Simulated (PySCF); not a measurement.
The numbers below are computed, except where a source is named.
GePH4NO4F

The system: GePH4NO4F, a small molecule (built as: Ge site whose three back bonds go to F, NH2, OP(=O)(OH)2); neutral, doublet. The structure, one conformer, was relaxed in the gas phase by PBE0-D3(BJ)/def2-SVP. No frequency run checks that it is a minimum.

SMILES: [NH2][Ge]([F])[O]P(=O)(O)O

```xyz
12

Ge    1.654   -0.960    0.063
F     2.589   -1.067    1.529
N     1.992    0.672   -0.694
O    -0.049   -0.779    0.706
P    -1.223   -0.070   -0.113
O    -0.790    0.503   -1.407
O    -2.380   -1.158   -0.254
O    -1.882    0.940    0.951
H     2.904    0.781   -1.132
H     1.232    0.899   -1.347
H    -2.685   -1.499    0.597
H    -1.324    1.709    1.119
```
Atoms count from 1 in this order.

EPR values by unrestricted B3LYP, IGLO-III on F N O P, def2-TZVP-core on Ge, pcH-1 on H (-core: s and p functions uncontracted, three tight s functions added).

Task: Predict g and the largest hyperfine couplings. Where does the spin sit?

Result: g = 1.9919, 2.0006, 2.0026. The spin sits on Ge1 (63 %, bonded to 1 F + 1 N + 1 O), N3 (27 %, bonded to 1 Ge + 2 H) by Mulliken populations.
```
atom  isotope  isotropic (MHz)  dipolar, principal values (MHz)
  F2      19F            299.6            -165.5, -161.4, 326.9
 Ge1     73Ge           -437.2                -40.2, 19.0, 21.3
  O4      17O            -56.3                -24.6, 12.2, 12.4
  N3      14N              8.8               -15.2, -15.0, 30.1
  H9       1H            -20.1                -18.3, -4.1, 22.4
 H10       1H            -19.7                -17.6, -3.3, 20.9
```

Task: How do the isotropic couplings move with BHandHLYP?

Result: F2 299.6 to 325.7 MHz, Ge1 -437.2 to -458.2 MHz, O4 -56.3 to -59.8 MHz, N3 8.8 to 11.8 MHz.

Hyperfine couplings lack scalar relativity, which matters from Cu on.

Timing: of two timed runs behind this (inputs of 12 atoms), the shorter took 3.9 min of wall time and the longer 4.2 min, on one thread of Intel Xeon 6975P-C. The hosts were shared with other jobs.
